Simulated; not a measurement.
Po+, configuration [Hg] 6p2.75 7s0.25 (fractional occupations, a model configuration). Method: Dirac Kohn-Sham, SOGGA, spin-unpolarised, spherical densities, finite nucleus; open shells are shared between the two j in proportion to 2j + 1; Fermi nuclear charge, rms radius 5.5628 fm; computed with a radial shooting solver on a logarithmic mesh with Libxc functionals.

X-ray form factor f0, the Fourier transform of the density (f0(0) = 83):

| sin(theta)/lambda (1/angstrom) | f0 (electrons) |
|---|---|
| 0.05 | 81.817 |
| 0.1 | 78.850 |
| 0.15 | 75.024 |
| 0.2 | 70.943 |
| 0.25 | 66.934 |
| 0.3 | 63.132 |
| 0.4 | 56.259 |
| 0.5 | 50.345 |
| 0.6 | 45.325 |
| 0.8 | 37.412 |
| 1 | 31.325 |
| 1.25 | 25.318 |
| 1.5 | 20.858 |
| 2 | 15.727 |

The run behind this took 0.21 s of wall time on one thread (processor not recorded).
